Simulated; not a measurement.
Dispersion coefficients C6 (hartree bohr^6) between ground-configuration atoms and ions, from the Casimir-Polder integral (3/pi) of alpha_A(iw) alpha_B(iw). Method: scalar-relativistic Kohn-Sham, exchange-only LDA, spin-polarised, spherical densities, finite nucleus; open shells are filled with parallel spins first (spin-orbit coupling, left out, can overturn this in heavy ions); Fermi nuclear charge, rms radius of each element as measured or else 0.836 A^(1/3) + 0.57 fm; computed with a radial shooting solver on a logarithmic mesh with Libxc functionals. Response by self-consistent Sternheimer equations with the Hartree and adiabatic exchange-only LDA kernel, the relativistic mass of each level held fixed and spin-orbit coupling left out. For heavy and open-shell atoms this level of theory can miss by tens of per cent.

C6,Rf2+,Kr2+,F2+,Cr,Rb2+,Rf,Fe
Rf2+,243.4,,,,,,
Kr2+,92.39,37.91,,,,,
F2+,18.01,7.654,1.639,,,,
Cr,350.7,119.1,21.74,599.9,,,
Rb2+,86.53,35.93,7.339,109.6,34.16,,
Rf,556.9,193.0,35.71,931.7,178.2,1460,
Fe,349.1,119.8,21.88,583.9,110.2,907.8,571.1

Static polarisabilities (bohr^3): Rf2+ ([Rn] 5f14 7s2) 28.02, Kr2+ ([Ar] 3d10 4s2 4p4) 7.601, F2+ ([He] 2s2 2p3) 1.279, Cr ([Ar] 3d5 4s1) 71.47, Rb2+ ([Ar] 3d10 4s2 4p5) 6.799, Rf ([Rn] 5f14 6d2 7s2) 127.5, Fe ([Ar] 3d6 4s2) 64.00. The combination rule 2 Ca Cb / ((alpha_b/alpha_a) Ca + (alpha_a/alpha_b) Cb) gives 26.89 for F2+-Rf, against 35.71 from the integral.

Time and hardware: 7 timed runs behind this took 0.51 to 10 s of wall time each (median 1.8 s), on one thread (processor not recorded).
